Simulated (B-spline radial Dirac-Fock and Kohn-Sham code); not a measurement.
## Binding energies of S⁴⁺

System: S⁴⁺, configuration [Ne] 3s2, inside a Watson sphere of charge -4 and radius 1.8 Å (a model of the Madelung potential; inside it an electron's potential energy is raised by 32.0 eV); nuclear rms radius 3.2611 fm (A = 32).

These are calculated numbers from a B-spline atomic structure program; the model is relaxed Dirac-Fock hole states (ΔSCF) with Breit and QED corrections and a finite nucleus. Correlation and solid-state effects are left out. Energies are counted from the vacuum level.

All terms are in eV, carry their sign (relaxation lowers the binding energy) and add up to the binding energy; ⟨r⟩ is the mean radius of the orbital in the initial state.

```
subshell  −ε (Koopmans)  relaxation  Gaunt  retardation  self-energy  vacuum polarisation  binding energy  ⟨r⟩ (bohr)
      1s         2542.2      -23.29  -1.66         0.07        -0.71                 0.05          2516.7       0.097
      2s          274.0       -3.76  -0.08         0.00        -0.06                 0.00           270.1       0.471
   2p1/2          210.1       -4.73  -0.14         0.01         0.01                 0.00           205.2       0.437
   2p3/2          208.8       -4.69  -0.09         0.02         0.01                 0.00           204.0       0.439
      3s          39.01       -0.19  -0.01         0.00        -0.01                 0.00           38.81       1.484
```

For the deepest level, K (1s), the Breit terms make up -0.063 % of the binding energy, QED -0.026 % and orbital relaxation -0.925 %.
